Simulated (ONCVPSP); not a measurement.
# Cutoff test, calcium, ONCV

```json
{
 "Element": "calcium (Ca)",
 "Generator": "ONCVPSP 4.0.1",
 "Type": "optimised norm-conserving Vanderbilt (ONCV)",
 "Functional": "LDA (Perdew-Zunger)",
 "Relativity": "scalar-relativistic",
 "Frozen core": "[Ne] 3s2",
 "Valence charge": "8",
 "Reference configuration": "3p6 4s2",
 "Partial waves": "4s: rc 2.95 bohr, ncon 5, nbas 8, qcut 2 1/bohr, 2 projectors, debl 1.6 Ha; 3p: rc 1.20 bohr, ncon 4, nbas 8, qcut 6.6 1/bohr, 2 projectors, debl 0.6 Ha; d scattering state at 0.22 Ha: rc 3.00 bohr, ncon 4, nbas 7, qcut 3.3 1/bohr, 2 projectors, debl 0.5 Ha",
 "Local potential": "polynomial inside 1.10 bohr (lpopt 5, dvloc0 0 Ha)",
 "Core correction": "polynomial model core, fcfact 0.25"
}
```

In the p channel the program set the typed energies aside and used -1.028, 0.250 Ha. In the d channel the program set the typed energies aside and used -0.078, 0.422 Ha.

Task: For each optimised wave give the share of its norm inside rc, the residual kinetic energy above qcut (Ha) and the cutoffs (Ha) for errors of 10, 1, 0.1 and 0.01 mHa per electron.

Result:

```csv
wave,norm inside rc,residual KE,10 mHa,1 mHa,0.1 mHa,0.01 mHa
4s,0.256,7.7e-04,0.9,1.9,9.0,18.1
s projector 2,0.178,1.7e-01,6.2,22.1,26.1,29.5
3p,0.498,4.8e-04,10.4,14.4,83.1,140.4
p projector 2,0.078,1.2e-04,8.9,12.6,23.1,116.0
d projector 1,0.752,1.6e-02,6.0,17.2,20.5,30.9
d projector 2,0.306,6.1e-02,7.6,19.9,24.6,27.1
```

The occupied waves need 14 Ha and 83 Ha for 1 and 0.1 mHa. Note: ghosts flagged at negative energy: s at -47.7 eV; no localised positive-energy state flagged. A true bound ghost makes a file unfit for plane-wave use.

Cost: the ONCVPSP run behind this needed 3.3 s of wall time on one thread (processor not recorded).
